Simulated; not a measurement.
Molecule: C₄H₁₀Zn, charge 0, multiplicity 1. SMILES: C[CH2][Zn][CH2]C

Atoms: Zn1, C2, C3, H4, H5, H6, H7, H8, C9, C10, H11, H12, H13, H14, H15. Bonds: Zn1-C2, Zn1-C9, C2-C3, C2-H4, C2-H5, C3-H6, C3-H7, C3-H8, C9-C10, C9-H11, C9-H12, C10-H13, C10-H14, C10-H15.

Optimised bond lengths (Å) and angles (degrees) at several levels: HF/def2-TZVP with the program; SVWN5/def2-TZVP with the program; PBE/def2-TZVP with the program; r2SCAN/def2-TZVP with the program; B3LYP-D3(BJ)/def2-TZVP with the program; PBE0/def2-TZVP with the program; wB97X-V/def2-TZVP with the program.

```csv
coordinate,HF/def2-TZVP,SVWN5/def2-TZVP,PBE/def2-TZVP,r2SCAN/def2-TZVP,B3LYP-D3(BJ)/def2-TZVP,PBE0/def2-TZVP,wB97X-V/def2-TZVP
Zn1-C2,2.008,1.921,1.966,1.949,1.972,1.960,1.956
C2-C3,1.536,1.518,1.537,1.534,1.536,1.529,1.538
C2-H4,1.089,1.105,1.104,1.097,1.095,1.096,1.098
C3-H7,1.086,1.103,1.101,1.094,1.093,1.094,1.095
C2-Zn1-C9,179.2,179.9,179.6,179.9,179.7,179.5,179.9
Zn1-C2-C3,116.1,115.4,115.7,115.2,115.2,115.8,115.3
```
